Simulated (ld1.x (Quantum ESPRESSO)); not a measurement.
The numbers below are computed, except where a source is named.
Hardness and transferability of assorted potentials

Generated with ld1.x 7.5 (TM, RRKJ, ultrasoft, PAW), atompaw 4.2 or ONCVPSP 4.0.1. The cutoff is in Ry: for ld1.x and atompaw files where the sum of valence levels is converged to 10 mRy in a Bessel basis, for ONCV files where the hardest occupied wave has 1 mHa per electron of residual kinetic energy. The error is the largest all-electron minus pseudo excitation energy over each file’s own four to seven test configurations (ionisations up to +4, promotions, holes and added fractions of an electron), all of which were solved. The labels leave out finer settings (local radius, basis sizes, second energies), which also bear on the numbers. Spin-polarised tests are not counted. The rows are a selection from randomly drawn settings: files with unsolved tests, undetermined cutoffs or missed reference levels are left out.

| element | potential | cutoff (Ry) | largest error (meV) | bound ghosts |
| --- | --- | --- | --- | --- |
| Si | TM, Wu–Cohen, scalar-relativistic, rc 1.80/2.35/2.00 (spd), local p, core correction no, reference 3s2 3p2 | 15 | +72 | none |
| Hf | TM, PW91, scalar-relativistic, rc 2.05/4.10/2.55 (spd), local s, core correction yes, reference 5d2 6s1.5 6p0 | 21 | -312 | none |
| Tl | TM, PBE, scalar-relativistic, rc 1.90/2.65 (sp), local s, core correction no, reference 6s2 6p0.5 | 21 | +291 | none |
| Md | TM semilocal, PBE, scalar-relativistic, rc 2.70/4.20/3.40/0.85 (spdf), local f, core correction yes, reference 5f13 6d1 7s1 7p0 | 300 | -432 | none |

**Question.** Fill in the row for Hg: ultrasoft, PBE, scalar-relativistic, rc 2.20/2.30/2.20 (spd), local smoothed, core correction no, reference 5d10 6s1 6p1.

**Answer.** cutoff 21 Ry, largest error +42 meV, bound ghosts: none.

Run times: 5 timed runs behind this needed 1.6 to 3.6 s of wall time each (median 2.5 s), on one thread (processor not recorded).
